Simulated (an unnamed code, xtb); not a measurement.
# Ranking isomers of C6H7P

4 gas-phase structures of C6H7P, from a drawn sample of its isomers (lower ones may exist). Each was relaxed with GFN2-xTB:

A. `CC1=CC=CC=P1`, a singlet
B. `CC1=CC=CP=C1`, a singlet
C. `P#CC1=CCCC1`, a singlet
D. `CC1=CC=PC=C1`, a singlet

Problem. Make a reasoned guess at their ranking by r2SCAN-D4/def2-SVP single-point energy.

Solution. Calculated order at r2SCAN-D4/def2-SVP: D (0.0), B (0.2), A (0.5), C (32.6) kcal/mol. Less than 1 kcal/mol parts D and B; B and A, so the order within those pairs means little.

Energies above the lowest of each column, in kcal/mol; the last columns are at PBE-D3(BJ)/def2-SVP geometries and were run for some of them only (a dash: not run or not comparable):

```tsv
structure	GFN2-xTB	HF/STO-3G	r2SCAN-D4/def2-SVP	PBE-D3(BJ)/def2-SVP	CCSD(T)/def2-SVP + ΔMP2/def2-TZVPP
D	0.2	0.0	0.0	0.0	0.1
B	0.0	0.4	0.2	0.2	0.0
A	1.3	1.4	0.5	0.5	0.9
C	22.5	31.1	32.6	–	–
```

CCSD(T)/def2-SVP + ΔMP2/def2-TZVPP has A and B and D within 1 kcal/mol of each other at the bottom, and every level picks one of them. CCSD(T)/def2-SVP + ΔMP2/def2-TZVPP orders those it was run on as B (0.0), D (0.1), A (0.9) kcal/mol. Less than 1 kcal/mol parts B and D; D and A, so the order within those pairs means little. Some further structures that were screened fall inside this span and aren't listed. Flexible structures stand in one conformer each, not always the lowest. D keeps a small imaginary mode. Frequencies (GFN2-xTB) were run for A, B, D alone. ΔMP2 is the change of the MP2 energy from the smaller to the larger basis.

Over these structures GFN2-xTB departs from r2SCAN-D4/def2-SVP by 3.9 kcal/mol on average once a common shift is removed. The r2SCAN-D4/def2-SVP energy: about 2.7 s on a shared host (unnamed code).

Hardware for the timed runs behind this: 2 threads of Intel Xeon at 2.7 GHz. The machines were shared with other jobs. The unnamed code was a development build.
